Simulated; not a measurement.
C4H7FSi can be A, `C=C1C[SiH]1CF`, or B, `CC(F)C1=C[SiH2]1`.

Calculated with an electronic-structure code (gas phase, PBE0-D4/def2-TZVP geometries, no zero-point term in ΔE). CCSD(T)/CBS is the MP2 limit (def2-TZVPP, def2-QZVPP) plus CCSD(T) − MP2 in def2-TZVPP, frozen cores. DFT in def2-TZVPP. One conformer a species, not always the lowest.

(1) Which is lower in electronic energy at CCSD(T)/CBS, and by how much? (Estimate.)

(2) Give E(B) − E(A) in kJ/mol with MP2/def2-TZVPP, HF/def2-TZVPP, PBE-D4, B2PLYP, ωB97M-V, PBE0-D4, r2SCAN-D4. (Best estimate.)

Largest T1 diagnostic: 0.012.

## Answers

(1) The calculation gave: B, by 32.6 kJ/mol.

(2) The program gave: MP2/def2-TZVPP -37.3, HF/def2-TZVPP -44.7, PBE-D4 -19.7, B2PLYP -29.3, ωB97M-V -31.7, PBE0-D4 -27.8, r2SCAN-D4 -27.7. None reverses the order clearly.

In def2-TZVPP, CCSD(T) changes the Hartree–Fock value by +11.5 kJ/mol (the triples alone add +1.4 kJ/mol) and MP2 changes it by +7.4 kJ/mol. From PBE to PBE0 (25 % exact exchange), in def2-TZVPP and without D4, E(B) − E(A) moves by −8.2 kJ/mol.

Wall times of runs on species here (13 atoms): PBE-D4/def2-TZVPP single point (2 runs), 2.6 to 3 s each; CCSD(T)/def2-TZVPP single point (2 runs), 8.1 to 14 min each. They ran on 4 threads of Arm Neoverse V2 or Intel Xeon Platinum 8488C. The hosts were shared, so the times are rough. The program was a development build.
